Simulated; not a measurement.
Reactions of CH5FSeSi, SMILES `FC([SiH3])[SeH]`.

Gas-phase electronic energies from the program, PBE0-D4/def2-TZVP geometries. CCSD(T)/CBS adds triple-zeta CCSD(T) − MP2 to the extrapolated MP2 energy (def2 sets, frozen cores). This one scheme is used for every species. Double bonds are as drawn, so ΔE can hold a change between cis and trans. DFT in def2-TZVPP. For Se outer-core shells are correlated without core-valence functions, which leaves a few kJ/mol of doubt a bond. Scalar relativity is left out up to krypton. Each species was taken in one conformer, which may not be the lowest.

```csv
reaction,HF/CBS(def2) (kJ/mol),ωB97X-V (kJ/mol),CCSD(T)/CBS(def2) (kJ/mol)
`FC([SiH3])[SeH]` + `C/C(O)=C/CCl` → `C/C(O)=C\[SeH]` + `FC([SiH3])CCl`,8,8,12
`FC([SiH3])[SeH]` + `NP(O)S` → `NP(S)[SeH]` + `OC(F)[SiH3]`,33,34,34
`FC([SiH3])[SeH]` + CH₃OH → `COC(F)[SeH]` + SiH₄,10,16,27
`FC([SiH3])[SeH]` + H₂O → `OC(F)[SiH3]` + H₂Se,-5,10,25
`FC([SiH3])[SeH]` + `F[Si]1(F)CO1` → `F[Si]1([SeH])CO1` + `FC(F)[SiH3]`,98,91,104
`FC([SiH3])[SeH]` + `CB(Cl)[SeH]` → `CB([SeH])[SeH]` + `FC([SiH3])Cl`,37,37,36
`FC([SiH3])[SeH]` + `[CH3][Al]([CH3])[F]` → `[CH3][Al]([CH3])[SeH]` + `FC(F)[SiH3]`,74,84,95
`FC([SiH3])[SeH]` + H₂ → `[SiH3]C[SeH]` + H–F,-130,-111,-125
`FC([SiH3])[SeH]` + PH₃ → `P[SeH]` + `FC[SiH3]`,-65,-49,-48
`FC([SiH3])[SeH]` + NH₃ → `NC([SiH3])[SeH]` + H–F,3,-2,-14
```

Largest T1 diagnostic: 0.013, for `NP(O)S`.

Wall times of runs on species here (2 to 13 atoms): PBE0-D4/def2-TZVPP single point (28 runs), 0.05 to 15 s each on 2 to 4 threads, plus one NVIDIA H100 GPU for one of the runs; PBE0-D4/def2-TZVP vibrational analysis (20 runs), 0.15 s to 2.9 min each on 2 to 4 threads. They ran on various AMD EPYC, Arm Neoverse and Intel Xeon processors (where recorded). Some hosts and some GPUs were shared, so the times are rough. The program was a development build.
